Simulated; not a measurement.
CH₃Cl₃SSn, SMILES `C[S][Sn]([Cl])([Cl])[Cl]`, relaxed with RKS PBE0-D4/def2-TZVP in the Gaussian-basis code of the program from a PBE-D4/def2-SVP geometry. The force threshold is 0.005 eV/Å; the program also tests the step.

Total charge 0; spin multiplicity 1. Sn: def2 effective core potential.

Start:

```xyz
9

C    -0.897   -0.335   -1.400
S    -0.986   -1.167    0.241
Sn    0.705    0.156    1.335
Cl    2.768   -0.025    0.202
Cl    0.988   -0.504    3.571
Cl    0.137    2.446    1.264
H    -1.163    0.736   -1.324
H     0.100   -0.457   -1.863
H    -1.651   -0.850   -2.026
```

```json
{"step": "1", "energy (eV)": "-55310.3584", "largest force (eV/Å)": "0.666", "largest move (Å)": "0.000"}
{"step": "2", "energy (eV)": "-55310.4460", "largest force (eV/Å)": "0.328", "largest move (Å)": "0.087"}
{"step": "3", "energy (eV)": "-55310.4586", "largest force (eV/Å)": "0.084", "largest move (Å)": "0.023"}
{"step": "4", "energy (eV)": "-55310.4589", "largest force (eV/Å)": "0.047", "largest move (Å)": "0.016"}
{"step": "5 (rejected)", "energy (eV)": "-55310.4577", "largest force (eV/Å)": "0.066", "largest move (Å)": "0.028"}
{"step": "6", "energy (eV)": "-55310.4593", "largest force (eV/Å)": "0.009", "largest move (Å)": "0.014"}
{"step": "7", "energy (eV)": "-55310.4594", "largest force (eV/Å)": "0.005", "largest move (Å)": "0.005"}
{"step": "8", "energy (eV)": "-55310.4594", "largest force (eV/Å)": "0.001", "largest move (Å)": "0.002"}
```

End:

```xyz
9

C    -0.892   -0.337   -1.392
S    -0.963   -1.125    0.247
Sn    0.696    0.163    1.316
Cl    2.725   -0.001    0.227
Cl    0.968   -0.506    3.496
Cl    0.172    2.411    1.285
H    -1.158    0.717   -1.336
H     0.088   -0.463   -1.850
H    -1.635   -0.859   -1.995
```

Hardware: 4 threads of an Arm Neoverse V2 on a shared host. Wall time 69 s, peak host memory 1.1 GiB.
